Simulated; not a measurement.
Computed with an electronic-structure code on PBE0-D4/def2-TZVP structures; ΔE is electronic, products minus reactants. CCSD(T)/CBS is the MP2 limit (def2-TZVPP, def2-QZVPP) plus CCSD(T) − MP2 in def2-TZVPP, frozen cores. This one scheme is used for every species. DFT in def2-TZVPP. Each species was taken in one conformer, which may not be the lowest.

Reaction (formal exchange of groups at a C–O bond): `CSC(O)O` + SiH₄ → `CSC(O)[SiH3]` + H₂O

`CSC(O)O`:

Cartesian coordinates in Å:
```
C 0.085 1.410 1.135
S 0.728 -0.266 1.033
C 0.253 -0.706 -0.661
O -1.096 -0.399 -0.833
O 0.528 -2.049 -0.863
H 0.334 1.775 2.132
H 0.561 2.058 0.398
H -0.995 1.419 1.002
H 0.878 -0.164 -1.379
H -1.309 -0.531 -1.764
H 0.034 -2.548 -0.201
```

SiH₄:

Cartesian coordinates in Å:
```
Si 0.000 0.000 0.000
H 0.294 0.385 -1.403
H 0.265 1.154 0.896
H 0.866 -1.140 0.393
H -1.425 -0.399 0.115
```

`CSC(O)[SiH3]`:

```xyz
13

C    -1.860    1.391    0.523
S    -0.624    0.984   -0.721
C     0.288   -0.290    0.128
O     1.050    0.279    1.187
Si    1.382   -1.168   -1.160
H    -1.375    1.712    1.444
H    -2.517    0.541    0.716
H    -2.453    2.215    0.125
H    -0.444   -1.009    0.526
H     1.516   -0.433    1.638
H     2.376   -1.980   -0.402
H     2.097   -0.172   -1.994
H     0.566   -2.070   -2.012
```

H₂O:

Cartesian coordinates in Å:
```
O 0.069 0.253 -0.288
H -0.742 -0.230 -0.117
H 0.674 -0.023 0.404
```

| level | ΔE (kJ/mol) |
| --- | --- |
| ωB97X-V | -14.1 |
| ωB97M-V | -18.6 |
| PBE0 | -16.5 |
| HF/def2-TZVPP | 0.0 |
| MP2/def2-TZVPP | -27.3 |
| HF/CBS(def2) | -1.7 |
| MP2/CBS(def2) | -36.1 |
| CCSD/CBS(def2) | -26.7 |

**Question.** What does CCSD(T)/CBS give? (An estimate is asked.)

**Answer.** The calculation gave: -28.2 kJ/mol. The listed levels differ from it by 14.1, 9.6, 11.7, 28.2, 0.9, 26.5, -7.9, 1.5 kJ/mol.

Largest T1 diagnostic among the species: 0.012.

In def2-TZVPP, CCSD(T) changes the Hartree–Fock value by −19.5 kJ/mol (the triples alone add −1.5 kJ/mol) and MP2 changes it by −27.3 kJ/mol. The D4 term adds −7.7 kJ/mol with B3LYP and −4.4 kJ/mol with PBE0; it sums over pairs of atoms, weighted by their polarisabilities, and B3LYP, whose exchange is more repulsive, gets the larger term.

B3LYP here is the variant with VWN-RPA as its local correlation; programs differ in this.

CCSD(T)/CBS has its own doubt, a few kJ/mol and more with outer-core shells, so smaller differences from it don't rank the levels.

Wall times of runs on species here (3 to 13 atoms): B97M-V/def2-TZVPP single point (2 runs), 0.55 to 2 s each on 2 threads; wB97X-V/def2-TZVPP single point (4 runs), 0.5 to 8.5 s each on 2 to 4 threads; PBE0-D4/def2-TZVP vibrational analysis (2 runs), 0.8 to 9 s each on 2 threads; CCSD(T)/def2-QZVPP single point (2 runs), 1.4 to 12 s each on 2 threads; PBE0-D4/def2-TZVP relaxation (4 runs), 0.8 to 36 s each on 2 to 4 threads; CCSD(T)/def2-TZVPP single point (4 runs), 0.3 s to 3.7 min each on 2 to 4 threads. They ran on Arm Neoverse V1 or Arm Neoverse V2 (where recorded). Some hosts were shared with other jobs. The program was a development build.
